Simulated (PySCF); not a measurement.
Cl2Mn, sextet, geometry from GFN2-xTB (such geometries of metal compounds can be far from the true shape).

PySCF was given this input:
```python
from pyscf import gto, scf, dft

mol = gto.M(
    atom='''
Mn    0.000000    0.000000    0.000000
Cl    0.000000    0.000000    1.976145
Cl   -0.000000   -0.000000   -1.976145
''',
    basis='pcseg-1',
    charge=0,
    spin=5,
    verbose=4,
)

mf = dft.UKS(mol)
mf.xc = 'lda,vwn'
mf.kernel()
mf.analyze()
```

**Question.** What does this run give for the <S^2>, HOMO energy?

**Answer.** 
| Item | Value |
|---|---|
| <S^2> | 8.759 |
| HOMO energy | -6.53 eV |

These values belong to the state on which the SCF converged, which isn't shown to be the lowest.
